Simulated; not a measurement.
Reaction (substitution at a C–Si bond): `[NH2][AlH][CH2][SiH3]` + HBr → `[NH2][AlH][CH2]Br` + SiH₄

Calculated with an electronic-structure code (gas phase, PBE0-D4/def2-TZVP geometries, no zero-point term in ΔE). CCSD(T)/CBS is the MP2 limit (def2-TZVPP, def2-QZVPP) plus CCSD(T) − MP2 in def2-TZVPP, frozen cores. This one scheme is used for every species. Functionals use def2-TZVPP. For Br outer-core shells are correlated without core-valence functions, which leaves a few kJ/mol of doubt a bond. Scalar relativity is left out up to krypton. Each species was taken in one conformer, which may not be the lowest. Close contacts that the SMILES don't draw, and that count in the energies: Br···Al 2.84 Å in `[NH2][AlH][CH2]Br`.

```csv
level,ΔE (kJ/mol),difference from CCSD(T)/CBS
LDA (SPW92),67.8,4.4
BLYP-D4,55.7,-7.7
r2SCAN-D4,62.9,-0.5
r2SCANh-D4,63.9,0.5
PBE,58.3,-5.1
BLYP,51.9,-11.5
r2SCAN,62.1,-1.3
PBE0,62.3,-1.1
HF/def2-SVP,61.4,-2.0
MP2/def2-SVP,69.9,6.5
CCSD(T)/def2-SVP,66.4,3.0
HF/def2-TZVPP,55.2,-8.2
MP2/def2-TZVPP,64.1,0.7
SCS-MP2/def2-QZVPP,61.0,-2.4
HF/CBS(def2),56.1,-7.3
MP2/CBS(def2),66.0,2.6
CCSD(T)/CBS,63.4,0
```

(1) What do rigid-rotor, harmonic-oscillator terms from PBE0-D4/def2-TZVP frequencies (298.15 K, 1 bar) make of the CCSD(T)/CBS value? (Estimate.)

Largest T1 diagnostic among the species: 0.011.

Answers

(1) The calculation gave: ΔZPE = +2.2 kJ/mol, ΔH = +64.6 kJ/mol, ΔS = -9 J/(mol·K), ΔG = +67.2 kJ/mol. Modes under 50 cm⁻¹ make the entropy rough.

In def2-TZVPP, CCSD(T) changes the Hartree–Fock value by +6.3 kJ/mol (the triples alone add −0.9 kJ/mol) and MP2 changes it by +8.9 kJ/mol. From PBE to PBE0 (25 % exact exchange), in def2-TZVPP and without D4, ΔE moves by +3.9 kJ/mol.

CCSD(T)/CBS has its own doubt, a few kJ/mol and more with outer-core shells, so smaller differences from it don't rank the levels.

Wall times of runs on species here (2 to 12 atoms): BLYP-D4/def2-TZVPP single point (4 runs), 0.44 to 2 s each on 2 to 4 threads; r2SCAN-D4/def2-TZVPP single point (4 runs), 1.1 to 4.2 s each on 2 to 4 threads; CCSD(T)/def2-QZVPP single point (2 runs), 6.5 to 12 s each on 2 threads; PBE0-D4/def2-TZVP vibrational analysis (4 runs), 3.5 s to 2.4 min each on 2 to 4 threads. They ran on AMD EPYC 7R13 or virtual AMD Turin (where recorded). Some hosts were shared, so the times are rough. The program was a development build.
